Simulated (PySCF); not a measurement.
All of these have the formula C5H9ClSSi. Theory: TDDFT CAM-B3LYP/def2-SVPD, vertical, gas phase, core orbitals frozen in the response (PySCF). Geometries: GFN2-xTB; one conformer of each isolated species. Triplets are in the Tamm–Dancoff approximation.

Question: Rank by computed S1–T1 gap, lowest first.
A. `Cl[Si@H]1SCC12CCC2`
B. `C=C/C=C(/C)S[SiH2]Cl`
C. `C[C@@H]1CC=C(Cl)S[SiH2]1`
D. `Cl/C(S[SiH3])=C(/C)C=C`

Answer: A (0.42 eV), C (1.78 eV), D (2.00 eV), B (2.18 eV).

| SMILES | S1−T1 (eV) | S1 (eV) | T1 (eV) | S1 mainly | T1 mainly | f(S1) |
| --- | --- | --- | --- | --- | --- | --- |
| Cl[Si@H]1SCC12CCC2 | 0.42 | 5.49 | 5.07 | H→L+2 (55%) | H→L+2 (53%) | 0.002 |
| C[C@@H]1CC=C(Cl)S[SiH2]1 | 1.78 | 5.55 | 3.77 | H→L (90%) | H→L (66%) | 0.090 |
| C=C/C(C)=C(\Cl)S[SiH3] | 2.00 | 4.84 | 2.84 | H→L (70%) | H→L (89%) | 0.505 |
| C=C/C=C(/C)S[SiH2]Cl | 2.18 | 5.26 | 3.08 | H→L (49%) | H→L (90%) | 0.254 |

H and L stand for HOMO and LUMO. Singlets come from full response and triplets from the Tamm–Dancoff approximation.

Without π bonds the low states are Rydberg-like; a valence basis with one diffuse set may place them up to an eV too high.

Time and hardware: 4 timed runs behind this (TDDFT CAM-B3LYP/def2-SVPD; inputs of 17 atoms) took 2.2 to 2.5 min of wall time each, on one thread of Arm Neoverse N1. The hosts were shared with other jobs, which can slow a run.
